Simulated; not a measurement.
Reactions of CH$_{5}$BF$_{2}$Si, SMILES `CB[SiH](F)F`.

Computed with an electronic-structure code on PBE0-D4/def2-TZVP structures; ΔE is electronic, products minus reactants. CCSD(T)/CBS adds triple-zeta CCSD(T) − MP2 to the extrapolated MP2 energy (def2 sets, frozen cores). This one scheme is used for every species. DFT in def2-TZVPP. def2 core potentials past Kr. For Br, Ge, Zr outer-core shells are correlated without core-valence functions, which leaves a few kJ/mol of doubt a bond. Scalar relativity is left out up to krypton. One conformer a species, not always the lowest.

```tsv
reaction	PBE0-D4 (kcal/mol)	HF/CBS(def2) (kcal/mol)	ωB97X-V (kcal/mol)
`CB[SiH](F)F` + `[SiH3]S` → `CBS[SiH3]` + `F[SiH2]F`	-27.9	-27.5	-27.3
`CB[SiH](F)F` + HCl → `F[SiH](F)Cl` + `BC`	-29.2	-34.4	-30.4
`CB[SiH](F)F` + `O[SiH2]O` → `O[SiH2]O[SiH](F)F` + `BC`	-35.9	-46.3	-38.1
`CB[SiH](F)F` + `[OH][Zr]([OH])([Cl])[c]1ccccc1` → `C[O][Zr]([OH])([Cl])[c]1ccccc1` + `B[SiH](F)F`	24.4	19.2	22.9
`CB[SiH](F)F` + HBr → `F[SiH](F)Br` + `BC`	-27.5	-31.6	-28.1
`CB[SiH](F)F` + `C=N[SiH]([SiH3])Cl` → `CB[SiH]([SiH3])Cl` + `C=N[SiH](F)F`	-5.7	-5.6	-5.1
`CB[SiH](F)F` + `[OH][GeH3]` → `F[SiH](F)[O][GeH3]` + `BC`	-37.2	-47.2	-39.6
`CB[SiH](F)F` + `NCF` → `CBN` + `FC[SiH](F)F`	-41.2	-41.9	-41.2
`CB[SiH](F)F` + `NCS` → `CBSCN` + `F[SiH2]F`	-34.0	-31.7	-32.9
```

Q: Give the CCSD(T)/CBS values in the same order. (Estimate.)

A: The calculation gave: -29.1, -30.9, -39.5, 23.5, -29.2, -5.6, -40.8, -43.0, -34.4 kcal/mol.

Largest T1 diagnostic: 0.015, for `C[O][Zr]([OH])([Cl])[c]1ccccc1`.

Wall-clock times of runs on species here (2 to 20 atoms): PBE0-D4/def2-TZVPP single point (24 runs), 0.2 to 6.5 s each on 2 to 4 threads, plus one NVIDIA H100 GPU for 2 of the runs; PBE0-D4/def2-TZVP vibrational analysis (17 runs), 1.5 s to 3.6 min each on 2 to 4 threads. They ran on various AMD EPYC, Arm Neoverse and Intel Xeon processors (where recorded). Some hosts and some GPUs were shared with other jobs. The program was a development build.
